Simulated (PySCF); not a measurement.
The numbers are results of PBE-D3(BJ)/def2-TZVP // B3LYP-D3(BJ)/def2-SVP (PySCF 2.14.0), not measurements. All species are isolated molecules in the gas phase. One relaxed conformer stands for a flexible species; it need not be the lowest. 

Reference species (SMILES): `CC[Si](Br)(CC)CC` (neutral, multiplicity 1).

```
Item             Result
-------------  --------
HOMO–LUMO gap   6.28 eV
LUMO           -0.17 eV
HOMO           -6.45 eV
```

After one change: the HOMO–LUMO gap falls by 0.47 eV; the LUMO falls by 0.78 eV; the HOMO decreases by 0.31 eV.

**Question.** What was changed between the two runs? The new species is one of these.
(A) `Br[Si](Br)(Br)Br`
(B) `CC[Si](Br)(Br)Br` (C–C–Si–Br torsion 60°)
(C) `CC[Si](Br)(Br)CC` (C–C–Si–Br torsion 64°, Br–Si–C–C torsion -178°)

**Answer.** C, `CC[Si](Br)(Br)CC` (C–C–Si–Br torsion 64°, Br–Si–C–C torsion -178°)
